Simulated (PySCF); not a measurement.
**Nuclear repulsion and electron count by hand**

System: HNaO, singlet, geometry from GFN2-xTB (such geometries of metal compounds can be far from the true shape). Level: PBE/cc-pVDZ in PySCF. Sums are taken with unrounded values, so a last digit can differ.

Coordinates (Å):

```
atom         x         y         z
----  --------  --------  --------
Na1   -0.60709  -0.34567  -0.49916
O2     0.68596   0.34473   0.56471
H3     1.19025   1.04453   0.97310
```

Question: Work out the nuclear repulsion energy and the numbers of alpha and beta electrons.

Answer: In atomic units each pair adds Z_i Z_j / r_ij, with r in bohr (1 bohr = 0.529177 Å).
| pair | r (Å) | r (bohr) | Z_i Z_j | term (Eh) |
|---|---|---|---|---|
| Na1-O2 | 1.8112 | 3.4227 | 88 | 25.7109 |
| Na1-H3 | 2.7075 | 5.1165 | 11 | 2.1499 |
| O2-H3 | 0.9544 | 1.8035 | 8 | 4.4359 |
The sum is 32.2967 Eh; PySCF gives 32.2967 Eh. The atomic numbers add up to 20, so at charge +0 there are 20 electrons; multiplicity 1 means 0 unpaired, so 10 alpha and 10 beta.
